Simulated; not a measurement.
Ideal-gas functions of `O[CH2][GaH][OH]` at 600 K and 1 bar, from a frequency run at PBE0-D4/def2-TZVP.

Molar mass 118.77 g/mol, point group C1 (symmetry number 1), electronic degeneracy 1, moments of inertia 61.74, 150.118, 206.927 u Å². Harmonic wavenumbers (cm⁻¹, unscaled): 99, 106, 235, 295, 393, 539, 548, 604, 683, 691, 864, 1048, 1135, 1253, 1378, 1457, 1999, 3020, 3085, 3873, 3876.

Use S(trans) = R[1.5 ln M + 2.5 ln T − 1.1517]; rotational temperatures θ = 24.2544 K / I; S(rot) = R[ln(√π/σ · √(T³/θAθBθC)) + 1.5]; for each mode x = 1.438777 ν̃/T, S = R[x/(eˣ − 1) − ln(1 − e⁻ˣ)] and H = RT x/(eˣ − 1); 1 cm⁻¹ = 0.0119627 kJ/mol; R = 8.31446 J/(mol·K).

By hand: the entropy, in J/(mol·K).

Translation 183.0. Rotation: θ = 0.3928, 0.1616, 0.1172 K, giving 117.4. Vibration, mode by mode: 20.29, 19.73, 13.19, 11.36, 9.11, 6.74, 6.62, 5.93, 5.08, 5.01, 3.60, 2.54, 2.16, 1.73, 1.36, 1.17, 0.40, 0.05, 0.04, 0.01, 0.01, in all 116.1. Electronic 0.0. Sum 416.5 J/(mol·K).

By hand: H − E and G − E in kJ/mol, counted from the electronic energy.

Zero-point energy ½ × 27181 × 0.0119627 = 162.6; thermal vibration 35.7; translation, rotation and pV give 4 RT = 20.0. H − E = 218.3 kJ/mol, and G − E = 218.3 − 600 × 416.5/1000 = -31.6 kJ/mol.

Vibration gives 28 % of the entropy, 40.0 J/(mol·K) of it from the modes under 150 cm⁻¹: soft modes count most, and the harmonic formula is weakest for them. The sum counts one conformer and one mirror image; others add a mixing term.

Wall-clock times of runs on this molecule (9 atoms): PBE0-D4/def2-TZVP relaxation, 30 s; PBE0-D4/def2-TZVP vibrational analysis, 1.7 min. They ran on 4 threads of Arm Neoverse V2. The hosts were shared with other jobs. The program was a development build.
